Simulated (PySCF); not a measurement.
Hirshfeld charges from PBE0/pcSseg-1 densities (PySCF) at GFN2-xTB geometries, gas phase, one conformer each. Species are given as SMILES. The Hirshfeld scheme divides the density at each point in proportion to the densities of the neutral, spherically averaged free atoms.

Problem. For each of these, name the hydrogen and the heavy atom of highest charge and the atom of lowest charge, and give the mean charge of the hydrogens: `[CH2:1]=[CH:2][CH2:3][PH:4][C:5]([F:6])=[C:7]([F:8])[F:9]`; `[CH3:1][NH:2][Si@H:3]([SiH2:4][SiH3:5])[CH:6]([CH3:7])[CH3:8]`; `[CH3:1][C:2]([CH3:3])([CH3:4])[N:5]=[C:6]=[O:7]`; `[O:1]=[C:2]([F:3])[C:4]1([C:5]([F:6])([F:7])[F:8])[CH2:9][CH2:10][CH2:11][CH2:12]1`; `[CH3:1][C:2](=[O:3])[c:4]1[cH:5][c:6]([Cl:7])[n:8][n:9][n:10]1`; `[OH:1][Si@@H:2]([C:3]#[C:4][SiH3:5])[O:6][SiH3:7]`.

Solution. 
```
                     SMILES                        H of highest charge  its q (e)  heavy atom of highest charge  its q (e)                atom of lowest charge  its q (e)  mean q of all H (e)
            C=CCPC(F)=C(F)F                 H on C1 (vinylic hydrogen)     +0.049              C7 (=CF2 carbon)     +0.140  C3 (sp3 carbon bound to phosphorus)     -0.111               +0.037
CN[Si@H]([SiH2][SiH3])C(C)C                     H on N2 (N–H hydrogen)     +0.111             Si3 (SiH silicon)     +0.302          N2 (silicon-bound nitrogen)     -0.243               +0.001
              CC(C)(C)N=C=O       H on C1 or H on C3 (methyl hydrogen)     +0.046        C6 (isocyanate carbon)     +0.228              O7 (oxygen bonded to C)     -0.217               +0.043
    O=C(F)C1(C(F)(F)F)CCCC1  H on C10 or H on C11 (methylene hydrogen)     +0.048               C5 (CF3 carbon)     +0.260                 O1 (carbonyl oxygen)     -0.213               +0.042
         CC(=O)c1cc(Cl)nnn1                H on C5 (aromatic hydrogen)     +0.068   C2 (ketone carbonyl carbon)     +0.171                   O3 (ketone oxygen)     -0.210               +0.061
 O[Si@@H](C#C[SiH3])O[SiH3]                H on O1 (hydroxyl hydrogen)     +0.184    Si2 (oxygen-bound silicon)     +0.486                             O6 or O1     -0.304               -0.041
```

'Or' marks atoms within 0.002 e of each other.

Timing: 6 timed runs behind this (PBE0/pcSseg-1 NMR shielding; inputs of 14 to 25 atoms) took 22 to 88 s of wall time each (median 55 s), on one thread of various Arm Neoverse and Intel Xeon processors (where recorded). Some hosts were shared with other jobs, which can slow a run.
